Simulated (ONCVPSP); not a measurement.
**Building the ONCV potential for Hg (Z = 80) (PBE, scalar-relativistic).**

* Element: Hg (Z = 80)
* Generator: ONCVPSP 4.0.1
* Type: optimised norm-conserving Vanderbilt (ONCV)
* Functional: PBE
* Relativity: scalar-relativistic
* Frozen core: [Kr] 4d10 4f14 5s2
* Valence charge: 18
* Reference configuration: 5p6 5d10 6s2
* Partial waves: 6s: rc 1.65 bohr, ncon 3, nbas 7, qcut 5 1/bohr, 1 projector; 5p: rc 1.25 bohr, ncon 4, nbas 8, qcut 10.4 1/bohr, 2 projectors, debl 2.1 Ha; 5d: rc 1.45 bohr, ncon 4, nbas 8, qcut 6.3 1/bohr, 1 projector; f scattering state at 0.39 Ha: rc 1.75 bohr, ncon 4, nbas 8, qcut 6.8 1/bohr, 2 projectors, debl 3.1 Ha
* Local potential: polynomial inside 1.00 bohr (lpopt 2, dvloc0 1 Ha)
* Core correction: none

All-electron outer shells of the reference configuration (PBE, scalar-relativistic, ld1.x):

```
shell  level (eV)  outermost node (bohr)  outermost maximum (bohr)
   4f      -95.89                      –                      0.37
   5p      -66.52                   0.51                      0.93
   5d       -9.86                   0.55                      1.17
   6s       -6.82                   1.08                      2.21
```

Does the generator finish with these settings?

No. ONCVPSP 4.0.1 stopped with "ERROR pspot: first pseudo wave function has node, program will stop": the optimised pseudo-wave of the first projector has a node, so the radial equation cannot be inverted for a potential. It happened in the s channel.

Timing: the ONCVPSP run behind this lasted 0.21 s of wall time on one thread (processor not recorded). The command was `oncvpsp.x < Hg.dat > Hg.out`.
